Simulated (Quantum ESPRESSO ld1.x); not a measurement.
Species: Np15+. Configuration: [Xe] 4f14 5d10.

All-electron calculation, Dirac Kohn-Sham, LDA (Slater exchange, Perdew-Zunger correlation), spin-unpolarised, spherical densities, point nucleus. Program: ld1.x of Quantum ESPRESSO 7.5.

Energy parts (Ry):
| part | energy |
|---|---|
| total | -57608.16 |
| kinetic | 71135.00 |
| electron-nucleus | -147737.63 |
| Hartree | 19923.04 |
| exchange-correlation | -928.57 |

Orbitals (lengths in bohr, moments of r in powers of bohr):
orbital  occ.  eigenvalue (Ry)      <r>
1s1/2       2         -8754.72  0.01343
2s1/2       2         -1657.40  0.05558
2p1/2       2         -1599.40  0.04495
2p3/2       4         -1302.60  0.05532
3s1/2       2         -434.146   0.1448
3p1/2       2         -407.809   0.1359
3p3/2       4         -339.219   0.1546
3d3/2       4         -297.705   0.1332
3d5/2       6         -283.872   0.1387
4s1/2       2         -125.339   0.3143
4p1/2       2         -113.453   0.3123
4p3/2       4         -95.4086   0.3492
4d3/2       4         -76.5365   0.3451
4d5/2       6         -73.2250   0.3561
4f5/2       6         -48.4033   0.3434
4f7/2       8         -47.5285   0.3487
5s1/2       2         -42.2342   0.6459
5p1/2       2         -37.5169   0.6685
5p3/2       4         -32.9838   0.7406
5d3/2       4         -25.9390   0.8058
5d5/2       6         -25.2149   0.8276

The highest occupied level is 5d5/2 at -343.07 eV. The density falls to 0.001 e/bohr^3 at r = 1.96 bohr.

Run time: the run behind this took 1.6 s on one thread (processor not recorded).
